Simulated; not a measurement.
All-electron atom: Sg14+ in [Rn] 5f6. All-electron calculation, Dirac Kohn-Sham, PBE, spin-unpolarised, spherical densities, finite nucleus; open shells are shared between the two j in proportion to 2j + 1; Fermi nuclear charge, rms radius 5.97 fm (estimated from 0.836 A^(1/3) + 0.57 fm). Program: a radial shooting solver on a logarithmic mesh with Libxc functionals.

Normalised radial functions P(r) = r R(r) (large component), r in bohr:

r,5d3/2,5d5/2,5f7/2
0.0009576,0.0002,0.0000,0.0000
0.001277,0.0003,0.0001,0.0000
0.00169,0.0006,0.0001,0.0000
0.002254,0.0011,0.0003,0.0000
0.002982,0.0020,0.0007,0.0000
0.003946,0.0037,0.0016,0.0000
0.005263,0.0070,0.0035,0.0000
0.006963,0.0132,0.0075,0.0001
0.009287,0.0253,0.0159,0.0003
0.01229,0.0471,0.0323,0.0008
0.01626,0.0858,0.0634,0.0022
0.02169,0.1537,0.1212,0.0059
0.02869,0.2568,0.2140,0.0149
0.03827,0.4021,0.3526,0.0368
0.05063,0.5539,0.5100,0.0830
0.067,0.6389,0.6215,0.1726
0.08936,0.5254,0.5584,0.3276
0.1182,0.1212,0.2069,0.5305
0.1577,-0.4924,-0.3932,0.7161
0.2086,-0.8773,-0.8405,0.7211
0.2761,-0.5919,-0.6671,0.3983
0.3682,0.3823,0.2360,-0.2672
0.4872,1.2945,1.1907,-0.9595
0.6498,1.4554,1.4596,-1.3032
0.8597,0.9343,0.9976,-1.1235
1.138,0.3613,0.4112,-0.6616
1.517,0.0742,0.0910,-0.2446
2.007,0.0076,0.0102,-0.0537
2.677,0.0003,0.0004,-0.0053
3.543,0.0000,0.0000,-0.0002

5d3/2: eigenvalue -484.17 eV, 2 radial nodes at r = 0.126, 0.333 bohr, <r> = 0.625 bohr, 90 % of the charge inside 0.897 bohr. 5d5/2: eigenvalue -461.38 eV, 2 radial nodes at r = 0.132, 0.346 bohr, <r> = 0.648 bohr, 90 % of the charge inside 0.929 bohr. 5f7/2: eigenvalue -294.12 eV, 1 radial node at r = 0.332 bohr, <r> = 0.748 bohr, 90 % of the charge inside 1.11 bohr.

Cost: the calculation behind this took 0.3 s (wall time) on one thread (processor not recorded).
